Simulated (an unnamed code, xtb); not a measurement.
CH6F2SiSn: where a starting geometry ends

The starting geometry of this gas-phase singlet has its atoms placed at random.

| atom | x (Å) | y (Å) | z (Å) |
| --- | --- | --- | --- |
| C | 0.9866 | -1.6876 | -1.6554 |
| F | 2.1783 | 0.9837 | 0.1191 |
| F | -0.0271 | 1.3570 | 0.5461 |
| Si | 1.8237 | 0.3265 | -1.5995 |
| Sn | -0.4460 | -1.1346 | 0.3818 |
| H | -0.5137 | 0.1883 | -0.6662 |
| H | 0.7908 | -0.4881 | -1.7082 |
| H | -0.3453 | -1.7586 | -1.7452 |
| H | -1.9860 | -0.0589 | 0.9973 |
| H | -1.8258 | -0.5011 | -1.0434 |
| H | 1.2828 | 0.9298 | -0.3355 |

Question: Guess where an optimisation with r2SCAN-D4/def2-SVP ends from this start.

Answer: It loosens into CH4F2SiSn + H2, which stay close as a complex. Distances that change by over a tenth: C1–H8 (1.34 → 1.10 Å), Sn5–H9 (1.98 → 1.77 Å). Contacts that open: F2–H11 (1.01 → 1.43 Å), Si4–H7 (1.32 → 2.60 Å), Si4–H11 (1.50 → 2.66 Å), Sn5–H6 (1.69 → 4.22 Å), Sn5–H10 (2.08 → 4.88 Å). Contacts that close: C1–Si4 (2.18 → 1.81 Å), C1–Sn5 (2.55 → 2.40 Å), F3–H11 (1.64 → 0.99 Å), H6–H10 (1.53 → 0.76 Å).

The energy falls by 14.15 eV over 44 steps:

```csv
step,E − E(last) (eV)
1,14.149
6,3.373
11,0.729
15,0.145
20,0.034
25,0.006
30,0.002
34,0.001
39,0.000
44,0.000
```

Final geometry (Å):

```xyz
11

C     0.7866   -1.3483   -1.1524
F     1.7603    1.1099   -0.9156
F    -0.0786    0.9639    0.6067
Si    2.3907   -0.5059   -1.1288
Sn    0.4712   -1.2340    1.2280
H    -1.5752    1.4576   -1.2971
H    -0.1566   -0.8982   -1.4983
H     0.8094   -2.4330   -1.3563
H    -1.1840   -1.7079    0.8040
H    -1.9362    1.5759   -1.9534
H     0.6307    1.1765   -0.0456
```

From the same start GFN2-xTB ends elsewhere, in pieces: CH3FSiSn + FH + H2.

From so rough a start the end depends on the optimiser's path, so another program may land elsewhere. No frequencies were run, so the end isn't proven a minimum. Atoms past krypton carry core potentials, without spin–orbit terms. Run with the unnamed code, 3 min on 2 threads of Arm Neoverse V2, with other jobs on the host.
